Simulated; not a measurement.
Ne2+, configuration [He] 2s1 2p5 (not the ground configuration). All-electron calculation, Dirac Kohn-Sham, BLYP, spin-unpolarised, spherical densities, finite nucleus; open shells fill j = l - 1/2 first; Fermi nuclear charge, rms radius 3.0055 fm. Program: a radial shooting solver on a logarithmic mesh with Libxc functionals.

Radial electron density D(r) = 4 pi r^2 rho(r):

| r (bohr) | D(r) (e/bohr) |
|---|---|
| 0.005566 | 0.2157 |
| 0.006127 | 0.2583 |
| 0.006798 | 0.3136 |
| 0.007543 | 0.3801 |
| 0.00837 | 0.4601 |
| 0.009213 | 0.5478 |
| 0.01022 | 0.6606 |
| 0.01134 | 0.7949 |
| 0.01249 | 0.9408 |
| 0.01385 | 1.126 |
| 0.01537 | 1.345 |
| 0.01706 | 1.600 |
| 0.01878 | 1.872 |
| 0.02083 | 2.211 |
| 0.02312 | 2.599 |
| 0.02545 | 3.005 |
| 0.02824 | 3.498 |
| 0.03133 | 4.047 |
| 0.03477 | 4.651 |
| 0.03827 | 5.255 |
| 0.04246 | 5.950 |
| 0.04712 | 6.678 |
| 0.05186 | 7.364 |
| 0.05755 | 8.103 |
| 0.06386 | 8.811 |
| 0.07085 | 9.457 |
| 0.07799 | 9.968 |
| 0.08654 | 10.40 |
| 0.09603 | 10.66 |
| 0.1057 | 10.74 |
| 0.1173 | 10.63 |
| 0.1301 | 10.31 |
| 0.1444 | 9.787 |
| 0.159 | 9.165 |
| 0.1764 | 8.387 |
| 0.1957 | 7.568 |
| 0.2154 | 6.844 |
| 0.239 | 6.167 |
| 0.2652 | 5.667 |
| 0.2943 | 5.388 |
| 0.324 | 5.338 |
| 0.3595 | 5.489 |
| 0.3989 | 5.800 |
| 0.4391 | 6.158 |
| 0.4872 | 6.535 |
| 0.5406 | 6.809 |
| 0.5998 | 6.900 |
| 0.6603 | 6.781 |
| 0.7326 | 6.415 |
| 0.8129 | 5.825 |
| 0.8948 | 5.123 |
| 0.9929 | 4.262 |
| 1.102 | 3.373 |
| 1.222 | 2.531 |
| 1.346 | 1.845 |
| 1.493 | 1.235 |
| 1.657 | 0.7738 |
| 1.824 | 0.4718 |
| 2.024 | 0.2562 |
| 2.245 | 0.1279 |
| 2.491 | 0.05801 |
| 2.743 | 0.02539 |
| 3.043 | 0.009207 |

D(r) has 2 maxima, at r = 0.105, 0.595 bohr, and minima at 0.316 bohr, inside which lie 2.26 electrons.

Run time: the run behind this took 0.07 s on one thread of Arm Neoverse N1. The host was shared with other jobs.
